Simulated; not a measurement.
Caution: the restricted solution is unstable towards spin-unrestricted or complex orbitals, so a lower solution exists and this singlet may not be the ground state.  By single points with PBE0-D3(BJ)/def2-SVP it is the lowest of the spin states computed. Its broken-symmetry solution at this geometry lies 0.48 eV below the relaxed state of multiplicity 3.

Cartesian coordinates (Å):
SMILES: c1cc2cc3cccc4c5cccc6cc7cccc8c(c1)c2c(c34)c(c78)c65
```xyz
42

C     -3.6687    -2.9014    -0.0050
C     -2.4693    -3.5928    -0.0048
C     -1.2289    -2.8851    -0.0034
C      0.0021    -3.5685    -0.0031
C      1.2323    -2.8837    -0.0015
C      2.4735    -3.5899    -0.0011
C      3.6722    -2.8971     0.0005
C      3.6814    -1.4836     0.0020
C      2.4963    -0.7340     0.0017
C      2.4955     0.7369     0.0031
C      3.6797     1.4879     0.0052
C      3.6688     2.9014     0.0063
C      2.4693     3.5928     0.0057
C      1.2289     2.8851     0.0037
C     -0.0021     3.5685     0.0028
C     -1.2322     2.8837     0.0009
C     -2.4735     3.5899     0.0000
C     -3.6721     2.8971    -0.0018
C     -3.6814     1.4836    -0.0027
C     -2.4963     0.7340    -0.0018
C     -2.4955    -0.7369    -0.0027
C     -3.6797    -1.4879    -0.0040
C     -1.2362    -1.4365    -0.0022
C      0.0004    -0.7259    -0.0006
C      1.2379    -1.4351    -0.0001
C     -0.0004     0.7259     0.0006
C     -1.2379     1.4351    -0.0001
C      1.2362     1.4365     0.0025
H     -4.6240    -3.4476    -0.0060
H     -2.4506    -4.6933    -0.0056
H      0.0027    -4.6698    -0.0041
H      2.4562    -4.6904    -0.0020
H      4.6281    -3.4422     0.0006
H      4.6518    -0.9694     0.0034
H      4.6506     0.9748     0.0059
H      4.6240     3.4476     0.0077
H      2.4507     4.6933     0.0068
H     -0.0027     4.6698     0.0036
H     -2.4562     4.6904     0.0007
H     -4.6281     3.4422    -0.0025
H     -4.6518     0.9694    -0.0042
H     -4.6506    -0.9748    -0.0042
```
Charge 0, multiplicity 1.

Task: Predict the total energy, fall of the energy when the singlet is solved spin-unrestricted, HOMO–LUMO gap, LUMO and <S²> of the broken-symmetry singlet from the program with PBE0-D3(BJ)/def2-SVP // PBE-D3(BJ)/def2-SVP.

Result: 
| Quantity | Value |
|---|---|
| total energy | -1073.5621 Ha |
| fall of the energy when the singlet is solved spin-unrestricted | 0.45 kcal/mol |
| HOMO–LUMO gap | 1.97 eV |
| LUMO | -2.86 eV |
| <S²> of the broken-symmetry singlet | 0.380 |
